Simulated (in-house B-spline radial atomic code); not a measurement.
**B97-1 excitations of Bh⁷⁺**

Method: B97-1. Computed with an all-electron radial atomic-structure program (B-spline basis): linear response of the closed shell [Rn] 5f14 with the functional's adiabatic kernel; scalar-relativistic (spin-free one-electron X2C), finite nucleus, no spin-orbit coupling, no double excitations, S, P, D and F terms only; shells from n = 4 respond. Only terms of natural parity with L up to 3 were computed.

Spin-orbit coupling is strong here, so these LS terms don't match observed levels.

Command:
```bash
python run_td.py task.json out
```
Settings (radii: box in bohr, nucleus in fm):
```
Z                        107
electrons                100
configuration            [Rn] 5f14
hamiltonian              x2c
method                   b97_1
box_radius               12.81
rms_radius               5.97332
intervals                68
```

Cost of the run: 4.4 s on 1 thread of Intel(R) Xeon(R) 6975P-C (Granite Rapids), on a shared host.

The lowest states, in the order of their Tamm-Dancoff energies; the method's threshold (minus the highest occupied level) is 125.11 eV. Labels give the largest channel, * marks a mixed state, and oscillator strengths are full-response dipole values. Semilocal kernels can invert the small singlet-triplet splittings of Rydberg terms. Energies in eV:

| state | full response | Tamm-Dancoff | oscillator strength |
| --- | --- | --- | --- |
| 5f → 6d 3P | 41.52 | 41.58 | - |
| 5f → 6d 3F | 42.32 | 42.35 | - |
| 5f → 6d 1F | 43.15 | 43.16 | - |
| 5f → 6d 1P | 44.14 | 44.29 | 0.106 |
| 6p → 6d 3P | 46.81 | 46.87 | - |
| 6p → 6d 3F | 47.24 | 47.30 | - |
| 6p → 6d 1F | ? | ? | - |
| 5f → 7s 3F | ? | ? | - |
| 5f → 7s 1F | 50.14 | 50.15 | - |

**Question.** Where does 5f → 7s 3F lie?

**Answer.** At 49.86 eV in full response, 49.87 eV in Tamm-Dancoff.

**Question.** Where does 6p → 6d 1F lie?

**Answer.** At 48.99 eV in full response, 49.02 eV in Tamm-Dancoff.

**Question.** How large is the singlet-triplet splitting of 5f → 6d (F terms) in Tamm-Dancoff?

**Answer.** 0.806 eV, from the unrounded values.

**Question.** What polarisabilities and dispersion coefficient does the method give?

**Answer.** Dipole 2.461 bohr³, quadrupole 2.858 bohr⁵, C6 12.74 hartree·bohr⁶ for two such species.
